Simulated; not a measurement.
Reactions of C2H8Si2 (`[SiH3]C=C[SiH3]`).

Computed with an electronic-structure code on PBE0-D4/def2-TZVP structures; ΔE is electronic, products minus reactants. CBS: MP2 limit from def2 TZ/QZ plus the TZ coupled-cluster correction, frozen cores. This one scheme is used for every species. Double bonds are as drawn, so ΔE can hold a change between cis and trans. Functionals use def2-TZVPP. One conformer a species, not always the lowest.

```tsv
reaction	CCSD(T)/CBS(def2) (kJ/mol)
`[SiH3]/C=C/[SiH3]` + `BN[SiH2]C` → `BN([SiH3])[SiH2]C` + `C=C[SiH3]`	?
`[SiH3]/C=C/[SiH3]` + `CC(=N)O` → `C/C(O)=N\[SiH3]` + `C=C[SiH3]`	-45
`[SiH3]/C=C/[SiH3]` + `SC1CO1` → `[SiH3]C1(S)CO1` + `C=C[SiH3]`	7
`[SiH3]/C=C/[SiH3]` + HCl → `[SiH3]/C=C/Cl` + SiH₄	48
`[SiH3]/C=C/[SiH3]` + H₂S → `[SiH3]/C=C\S` + SiH₄	37
`[SiH3]/C=C/[SiH3]` + `BC` → `CB/C=C/[SiH3]` + SiH₄	?
`[SiH3]/C=C/[SiH3]` + `CSBO` → `CSBO[SiH3]` + `C=C[SiH3]`	-90
```

Fill in the missing values. (An estimate is asked.)

The program gave: `[SiH3]/C=C/[SiH3]` + `BN[SiH2]C` → `BN([SiH3])[SiH2]C` + `C=C[SiH3]`: -44.1 kJ/mol; `[SiH3]/C=C/[SiH3]` + `BC` → `CB/C=C/[SiH3]` + SiH₄: -25.2 kJ/mol.

Largest T1 diagnostic: 0.013, for `C/C(O)=N\[SiH3]`.

Wall-clock times of runs on species here: PBE0-D4/def2-TZVP vibrational analysis (15 runs), 1.5 s to 3.8 min each. They ran on 2 to 4 threads of various AMD EPYC and Arm Neoverse processors (where recorded), plus one NVIDIA H100 GPU for 2 of the runs. Some shared hosts and GPUs; development build.
